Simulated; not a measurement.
The aim was a calculation of NP, triplet (typed; the unrestricted solution is spin-contaminated), at a GFN2-xTB geometry (a higher spin typed on purpose: for a closed-shell molecule this is an excited state) with HF/def2-TZVP run with an electronic-structure code.

The input:
Input:
```yaml
crystal:
  periodic: [false, false, false]
  atoms:
    - {symbol: N, position_ang: [-0.00000000, -0.00000000, -1.04207804]}
    - {symbol: P, position_ang: [0.00000000, 0.00000000, -0.58356370]}
basis:
  gaussian:
    orbitals: def2-TZVP
hamiltonian:
  xc: hf
magnetization: {spin_polarized: true, initial_magnetization: 2}
```

The log (banner, timings and long lists left out):

```
Functional definition: HF
522 factors; their error is unknown
mean field evaluation 1: about -10361.5901 eV, gradient 6.1e1 eV
mean field evaluation 2: about -10368.1984 eV, gradient 2.1e1 eV
mean field evaluation 4: about -10369.0453 eV, gradient 6.1e-1 eV
mean field evaluation 8: about -10369.2190 eV, gradient 3.8e-1 eV
mean field -10369.21928238 eV, -381.0617801181 hartree, gradient 1.4e-5 eV, S^2 2.010429; 0 other end points of the search recorded, 0 dependent functions left out
reference -10369.21928238 eV, -381.0617801181 hartree; 12, 10 occupied and 56, 58 virtual orbitals, 522 factors
Total energy: -10369.21928238 eV, -381.0617801181 hartree
```

Question: Diagnose this run.

Answer: Two atoms were placed far too close. The run ends without an error, but with the wrong result: -381.06178 Eh against -395.10284 Eh for the correct input (14.04 Eh). Signs: <S^2> 2.01 in place of 2.31. Mend: move them back to a bonding distance.
Input:
```diff
-    - {symbol: P, position_ang: [0.00000000, 0.00000000, -0.58356370]}
+    - {symbol: P, position_ang: [0.00000000, 0.00000000, 0.48630309]}
 basis:
```
